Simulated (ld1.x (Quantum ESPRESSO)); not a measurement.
## PBE TM dataset for Pa (Z = 91), scalar-relativistic all-electron reference.

* Element: protactinium (Pa)
* Generator: ld1.x (Quantum ESPRESSO) 7.5
* Type: norm-conserving Troullier–Martins (Kleinman–Bylander form)
* Functional: PBE
* Relativity: scalar-relativistic
* Frozen core: [Rn]
* Valence charge: 5
* Reference configuration: 5f2 6d2 7s1 7p0
* Partial waves: 7s (bound): rc 3.10 bohr; 7p (bound, empty): rc 4.20 bohr; 6d (bound): rc 3.95 bohr; 5f (bound): rc 1.35 bohr
* Local potential: the f channel
* Core correction: Bessel-smoothed model core, default radius (core density twice the valence density)

(1) Estimate the cutoffs (Ry, on a coarse ladder) from which the occupation-weighted sum of valence levels, in a spherical-Bessel basis at the reference potential, stays within 10 and 1 mRy of its value at 400 Ry.

(2) Does the potential have ghost states?

(3) Which valence shell sets the plane-wave cutoff?

(4) Tests: 5f2 6d1 7s2 7p0; 5f2 6d1 7s1 7p0; 5f2 6d1 7s0 7p0; 5f2 6d2 7s0 7p0; 5f1 6d0 7s0 7p0; 5f3 6d0 7s2 7p0; 5f2 6d0 7s0 7p0. Which has the largest error in its energy relative to the reference configuration, and how large is it?

Answers

(1) 100 Ry and 120 Ry.

(2) Ghost states, extra bound levels that the all-electron valence spectrum of the same l lacks: s at -382.1 eV, p at -255.9 eV, s at -93.1 eV, d at -34.9 eV, p at -26.2 eV. A true bound ghost makes a file unfit for plane-wave use.

(3) 5f: its level needs 120 Ry to come within 1 mRy, against 10 Ry for 6d.

(4) 5f1 6d0 7s0 7p0, with -2272 meV (all-electron minus pseudo) on +65.48 eV.

Time and hardware: the calculation behind this needed 2.8 s of wall time on one thread (processor not recorded).
